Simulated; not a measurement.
Effect of the nuclear size on neutral darmstadtium, [Rn] 5f14 6d9 7s1. Method: Dirac Kohn-Sham, BLYP, spin-unpolarised, spherical densities, finite nucleus; open shells are shared between the two j in proportion to 2j + 1; Fermi nuclear charge, rms radius 6.05 fm; computed with a radial shooting solver on a logarithmic mesh with Libxc functionals. The rms radius is varied about that value; shifts are against it.

| rms radius (fm) | total energy shift (eV) | density at nucleus (e/bohr^3) | 1s1/2 shift (meV) | 2s1/2 shift (meV) | 6s1/2 shift (meV) | 6p1/2 shift (meV) | 7s1/2 shift (meV) | 6d5/2 shift (meV) | 7p1/2 (empty) shift (meV) |
|---|---|---|---|---|---|---|---|---|---|
| 5.1504 | -618 | 3.366e+07 | -222000 | -46200 | -222 | -29.8 | -22.8 | 4.09 | -0.833 |
| 5.7496 | -209 | 3.054e+07 | -75000 | -15600 | -75.0 | -10.1 | -7.71 | 1.38 | -0.283 |
| 6.0522 | 0 | 2.918e+07 | 0.000 | 0.000 | 0.000 | 0.000 | 0.000 | 0.000 | 0.000 |
| 6.5787 | 366 | 2.71e+07 | 132000 | 27300 | 131 | 17.8 | 13.5 | -2.42 | 0.499 |
| 7.1476 | 765 | 2.518e+07 | 275000 | 57100 | 275 | 37.2 | 28.2 | -5.07 | 1.05 |

Slopes of the eigenvalues against <r^2> in GHz/fm^2, as finite differences over the two radii next to the reference (eigenvalue slopes, not the field-shift constants of lines): 1s1/2 4890000, 2s1/2 1020000, 6s1/2 4880, 6p1/2 659, 7s1/2 501, 6d5/2 -90.0, 7p1/2 (empty) 18.5.

Time and hardware: 5 timed runs behind this needed 0.18 to 0.21 s of wall time each (median 0.2 s), on one thread (processor not recorded).
